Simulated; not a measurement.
Problem. Successive ionisation energies (eV) of one element, from differences of total energies of ions in their ground configurations, starting at charge 44: 2148.4, 2223.1, 2298.6, 2703.8, 2774.4, 2845.2, 2916.1, 2987.2, 3083.9, 3157.5, 3231.6, 3305.7, 3379.9, 3810.7, 3882.9, 3953.1, 4052.4, 4126.0, 4197.6, 4675.6, 4761.7, 7700.7. Calculated with a radial shooting solver on a logarithmic mesh with Libxc functionals: scalar-relativistic Kohn-Sham, SCAN, spin-polarised, spherical densities, finite nucleus; open shells are filled with parallel spins first (spin-orbit coupling, left out, can overturn this in heavy ions); meta-GGA in the generalised Kohn-Sham scheme; Fermi nuclear charge, rms radius 5.7436 fm. Which element is it?

Solution. Neptunium (Z = 93). The first species listed is Np44+ in [Kr] 4d10 4f3, the last Np65+ in [Ar] 3d10.

Cost: 23 timed runs behind this needed 0.14 to 1.2 s of wall time each (median 0.19 s), on one thread (processor not recorded).
